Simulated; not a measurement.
Worked example: the barrier

An elementary step of CH4BClO, singlet (CH₄BClO ([CH3][O][BH][Cl]) → CH₃BO ([BH]1[CH2][O]1) + HCl; bonds formed: B1–C4, Cl2–H5; bonds broken: B1–Cl2, C4–H5). “Start” is the structure reached by relaxing down from the saddle towards the reactants; PBE0-D4/def2-TZVP structures. The saddle:

B1  (-0.307, -0.755, 0.196)
Cl2  (1.482, -1.145, -1.119)
O3  (-0.033, -0.114, 1.348)
C4  (-0.200, 0.832, 0.255)
H5  (0.535, -0.038, -0.911)
H6  (-1.029, -1.620, -0.157)
H7  (-1.133, 1.389, 0.281)
H8  (0.685, 1.449, 0.109)
(Å)

Computed with an electronic-structure code (basis: def2-TZVPP and def2-QZVPP); correlated methods freeze the cores.

Energies in eV:

| quantity | saddle | start |
| --- | --- | --- |
| Hartree–Fock, triple zeta (X = 3) | -16306.20979 | -16310.37674 |
| Hartree–Fock, quadruple zeta (X = 4) | -16306.74081 | -16310.90942 |
| MP2 correlation, X = 3 | -19.88945 | -18.99761 |
| MP2 correlation, X = 4 | -21.42835 | -20.52264 |
| CCSD(T) correlation, X = 3 | -21.61683 | -20.80708 |

(1) Work out the barrier at the basis limit: extrapolate Hartree–Fock as E(X) = E∞ + A exp(−7.88 √X) and the MP2 correlation as E(X) = E∞ + B X^−2.97 (the exponents that Neese and Valeev fitted for def2-TZVPP and QZVPP), then add CCSD(T) − MP2 in triple zeta.

The T1 diagnostic stays at or below 0.015.

## Answers

(1) Each step is linear, so take the differences first (saddle − start): Hartree–Fock 4.16695 (X = 3) and 4.16861 (X = 4); MP2 correlation -0.89184 and -0.90571; CCSD(T) correlation -0.80975.
Two points give E∞ = E(4) + w [E(4) − E(3)], with w = 1/(exp(7.88 (2 − √3)) − 1) = 0.1377 for Hartree–Fock and w = 1/((4/3)^2.97 − 1) = 0.7407 for the correlation.
Hartree–Fock: 4.16861 + 0.1377 × 0.00166 = 4.1688 eV.
MP2 correlation: -0.90571 + 0.7407 × (-0.01387) = -0.9160 eV.
CCSD(T) − MP2: -0.80975 − (-0.89184) = 0.0821 eV.
Sum: 4.1688 + (-0.9160) + 0.0821 = 3.3349 eV, or 76.90 kcal/mol. Plain CCSD(T) in triple zeta gives 3.3572 eV, so the larger basis shifts the result by -0.0223 eV.

Labels in which every atom is bracketed show which atoms are joined, not bond orders.

For scale, one of the runs: CCSD(T)/def2-TZVPP, 191 basis functions, launched by `dft run in.yaml --threads 2 --pin off --events-out ev --progress --plain --max-ram 4352MiB`. The run took 68 s on 2 CPU threads of an Arm Neoverse V1 (shared host), with 2.1 GiB of host memory at its peak.
